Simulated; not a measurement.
Fractional charge and spin in the 7s shell of curium: the spin-up occupation runs from 0 to 1 and the spin-down occupation from 0 to 1; the fullest corner is Cm+, [Rn] 5f(up 3.5, down 3.5) 7s(up 1, down 1). Method: scalar-relativistic Kohn-Sham, PBE, spin-polarised, spherical densities, finite nucleus; Fermi nuclear charge, rms radius of each element as measured or else 0.836 A^(1/3) + 0.57 fm; computed with a radial shooting solver on a logarithmic mesh with Libxc functionals. Energy (eV) minus the two flat planes that join the four corners (they meet along the diagonal where the two added fractions sum to one electron); zero is where a piecewise linear energy would lie.

| down \ up | 0 | 0.25 | 0.5 | 0.75 | 1 |
|---|---|---|---|---|---|
| 0 | 0.000 | -0.593 | -0.788 | -0.587 | 0.000 |
| 0.25 | -0.593 | -0.735 | -0.488 | 0.144 | -0.542 |
| 0.5 | -0.788 | -0.488 | 0.191 | -0.450 | -0.720 |
| 0.75 | -0.587 | 0.144 | -0.450 | -0.675 | -0.537 |
| 1 | 0.000 | -0.542 | -0.720 | -0.537 | 0.000 |

Corners above the fullest one (they belong to Cm2+ and the next ion): (up 1, down 0) 13.341 eV, (up 0, down 1) 13.341 eV, (up 0, down 0) 33.466 eV. With half an added electron in each spin the energy lies 0.191 eV from the planes, and with half an added electron in spin up alone -0.788 eV. The planes are only a guide here: the flat-plane condition holds for ground states with one frontier orbital, while other shells are open and held unpolarised.

Timing: 15 timed runs behind this needed 0.44 to 5.8 s of wall time each (median 0.45 s), on one thread (processor not recorded).
